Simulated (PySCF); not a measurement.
Choosing a molecule for a target property.

Species are written as SMILES; each is one conformer at its optimised geometry, gas phase, non-relativistic unless stated; the electronic structure was computed with PySCF and density fitting.

The conformers computed, where there is a choice (atom-mapped SMILES and torsion angles):
- `[O:1]=[C:2]([OH:3])[c:4]1[n:5][cH:6][n:7][c:8]([Cl:9])[n:10]1`: O1–C2–C4–N5 -5°, H–O3–C2–O1 0°
- `[CH:1]#[C:2][CH2:3][AsH2:4]`: H–As4–C3–C2 -46°, H–As4–C3–C2 46°
- `[CH3:1][NH:2][CH:3]=[O:4]`: C1–N2–C3–O4 0°
- `[CH2:1]=[CH:2][Si@@H:3]([AsH2:4])[O:5][SiH3:6]`: C1–C2–Si3–As4 -11°, C2–Si3–O5–Si6 45°, H–As4–Si3–C2 -171°, H–As4–Si3–C2 -78°
- `[CH3:1][N:2]([CH3:3])[C:4](=[O:5])[SiH2:6][S:7][SiH3:8]`: C1–N2–C4–O5 180°, N2–C4–Si6–S7 175°, C4–Si6–S7–Si8 6°
- `[N:1]#[C:2][CH2:3][c:4]1[cH:5][cH:6][c:7]([F:8])[cH:9][cH:10]1`: C2–C3–C4–C5 90°

Question: Wanted: HOMO energy between -10 eV and -9.6 eV (wB97X-D/def2-SVPD) and smallest rotational constant below 2.6 GHz (PBE0-D3(BJ)/def2-SVP), at PBE0-D3(BJ)/def2-SVP geometries. Which candidate meets both?
A. `O=C(O)C1=NC=NC(Cl)=N1`
B. `c1cncpc1`
C. `[AsH2]CC#C`
D. `[Si][Se]` [singlet]
E. `N#Cc1cscn1`
F. `CNC=O`
G. `C[Si+](C)C`

Answer: E. Computed values:
| species | HOMO energy | smallest rotational constant |
| --- | --- | --- |
| C[Si+](C)C | -16.59 eV | 2.973 GHz |
| O=C(O)C1=NC=NC(Cl)=N1 | -10.47 eV | 0.580 GHz |
| N#Cc1cscn1 | -9.78 eV | 1.267 GHz |
| [Si][Se] [singlet] | -9.67 eV | 5.703 GHz |
| CNC=O | -9.51 eV | 4.867 GHz |
| c1cncpc1 | -9.06 eV | 2.139 GHz |
| [AsH2]CC#C | -8.87 eV | 1.901 GHz |

Question: Wanted: electronic spatial extent ⟨r²⟩ about the centre of nuclear charge below 400 bohr² (wB97X-D/def2-SVPD) and HOMO–LUMO gap below 9 eV (wB97X-D/def2-SVPD), at PBE0-D3(BJ)/def2-SVP geometries. Which candidate meets both?
A. `[Si][Se]` [singlet]
B. `C[Si+](C)C`
C. `C([Si@H](O[SiH3])[AsH2])=C`
D. `O=C(O)c1ncnc(Cl)n1`
E. `C([SiH2]S[SiH3])(N(C)C)=O`
F. `CNC=O`
G. `C(#C)C[AsH2]`

Answer: A. Computed values:
```csv
species,electronic spatial extent ⟨r²⟩ about the centre of nuclear charge,HOMO–LUMO gap
[Si][Se] [singlet],220 bohr²,8.83 eV
CNC=O,280 bohr²,11.65 eV
C[Si+](C)C,463 bohr²,10.95 eV
C(#C)C[AsH2],598 bohr²,10.47 eV
O=C(O)c1ncnc(Cl)n1,1724 bohr²,9.23 eV
C([Si@H](O[SiH3])[AsH2])=C,1788 bohr²,9.92 eV
C([SiH2]S[SiH3])(N(C)C)=O,2049 bohr²,10.17 eV
```

Question: Wanted: static isotropic polarisability between 80 au and 120 au (wB97X-D/def2-SVPD) and lowest singlet excitation above 4.6 eV (TDDFT wB97X-D/def2-SVPD), at PBE0-D3(BJ)/def2-SVP geometries. Which candidate meets both?
A. `C=C[Si@@H]([AsH2])O[SiH3]`
B. `CN(C)C(=O)[SiH2]S[SiH3]`
C. `O=C(O)c1ncnc(Cl)n1`
D. `C[Si+](C)C`
E. `C#CC[AsH2]`
F. `c1cncpc1`
G. `[Si][Se]` [singlet]

Answer: A. Computed values:
| species | static isotropic polarisability | lowest singlet excitation |
| --- | --- | --- |
| C[Si+](C)C | 55.4 au | 5.74 eV |
| [Si][Se] [singlet] | 57.8 au | 3.65 eV |
| C#CC[AsH2] | 68.4 au | 6.16 eV |
| c1cncpc1 | 75.5 au | 3.97 eV |
| O=C(O)c1ncnc(Cl)n1 | 85.1 au | 4.12 eV |
| C=C[Si@@H]([AsH2])O[SiH3] | 113.4 au | 5.84 eV |
| CN(C)C(=O)[SiH2]S[SiH3] | 126.0 au | 5.15 eV |

Question: Wanted: dipole moment between 1 D and 1.7 D (wB97X-D/def2-SVPD) and lowest triplet excitation (Tamm–Dancoff) below 4 eV (TDA wB97X-D/def2-SVPD), at PBE0-D3(BJ)/def2-SVP geometries. Which candidate meets both?
A. `CN(C)C(=O)[SiH2]S[SiH3]`
B. `N#CCC1=CC=C(F)C=C1`
C. `O=C(O)c1ncnc(Cl)n1`
D. `[Si][Se]` [singlet]
E. `C#CC[AsH2]`
F. `C=C[Si@@H]([AsH2])O[SiH3]`
G. `c1cncpc1`

Answer: D. Computed values:
| species | dipole moment | lowest triplet excitation (Tamm–Dancoff) |
| --- | --- | --- |
| C#CC[AsH2] | 0.28 D | 5.04 eV |
| O=C(O)c1ncnc(Cl)n1 | 0.52 D | 3.77 eV |
| C=C[Si@@H]([AsH2])O[SiH3] | 1.17 D | 4.32 eV |
| [Si][Se] [singlet] | 1.47 D | 3.00 eV |
| c1cncpc1 | 1.96 D | 3.30 eV |
| N#CCC1=CC=C(F)C=C1 | 3.62 D | 4.16 eV |
| CN(C)C(=O)[SiH2]S[SiH3] | 5.54 D | 4.60 eV |

Wall-clock times: PBE0-D3(BJ)/def2-SVP geometry optimisation (7 runs, 2 to 13 atoms), 4.4 to 94 s each; TDDFT wB97X-D/def2-SVPD (10 runs, 2 to 19 atoms), 9.9 s to 7.9 min each. They ran on one thread of Arm Neoverse N1 or Arm Neoverse V2 (where recorded). This isn't a like-for-like benchmark. Some hosts were shared with other jobs.
